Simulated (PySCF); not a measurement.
Geometry:
```csv
atom,x (Å),y (Å),z (Å)
In1,-0.939,1.257,0.449
C2,-1.297,1.161,2.570
C3,-1.458,2.473,-1.250
C4,-1.368,-0.931,-0.292
C5,-2.425,-1.537,-0.457
In6,0.927,-1.263,-0.455
C7,1.415,-2.464,1.264
C8,1.335,-1.210,-2.569
C9,1.361,0.930,0.251
C10,2.375,1.602,0.422
H11,-0.863,0.229,2.958
H12,-0.822,2.014,3.075
H13,-2.375,1.171,2.782
H14,-1.086,3.499,-1.118
H15,-0.999,2.037,-2.148
H16,-2.549,2.500,-1.380
H17,-3.351,-2.067,-0.604
H18,1.034,-1.964,2.165
H19,2.504,-2.584,1.354
H20,0.950,-3.457,1.181
H21,2.416,-1.120,-2.748
H22,0.826,-0.340,-3.006
H23,0.965,-2.123,-3.057
H24,3.266,2.189,0.575
```

[PySCF 2.14.0 with density-fitted response routines: geometry: PBE0-D3(BJ)/def2-SVP; B3LYP/pcSseg-1 (def2-TZVP on In) with gauge-including orbitals; scalar relativity only through the core potential; in vacuum; one computed conformer; averaged over atoms made equivalent by symmetry, fast rotation or ring inversion]

Shifts are taken against calculated references (same method and geometry level): TMS for $^{13}$C (σref 179.24), $^{1}$H (σref 31.38).

```
                                          atoms   nucleus  count  δ (ppm)
                                        H17/H24   $^{1}$H      2        ?
                                         C5/C10  $^{13}$C      2    126.0
                                          C4/C9  $^{13}$C      2     98.6
                                    C2/C3/C7/C8  $^{13}$C      4     -3.7
H11/H12/H13/H14/H15/H16/H18/H19/H20/H21/H22/H23   $^{1}$H     12        ?
```

Question: Estimate the values marked ?.

Answer: 
- H17/H24: 2.54 ppm, hydrogen on a carbon bonded to C
- H11/H12/H13/H14/H15/H16/H18/H19/H20/H21/H22/H23: 0.25 ppm, hydrogen on a carbon bonded to In

In is described by an effective core potential, so it has no shielding of its own here; spin–orbit effects on the atoms bonded to it, which can be large, are absent, and the values of these neighbours are rough. Shifts are as computed, not scaled to solution data. Of 1328 compounds with measured shifts, 309 miss one by over three times the rms of a fit or turn the order of signals round; such compounds aren't used in these exercises. Signals without a measured value on file couldn't be tested in this way.

Run time: the B3LYP/pcSseg-1 In:def2-TZVP NMR shielding run behind this (24 atoms in its input) needed 31 s (wall time) on 2 threads of AMD EPYC 9R45, with a peak memory of 2.7 GiB. The host was shared with other jobs.
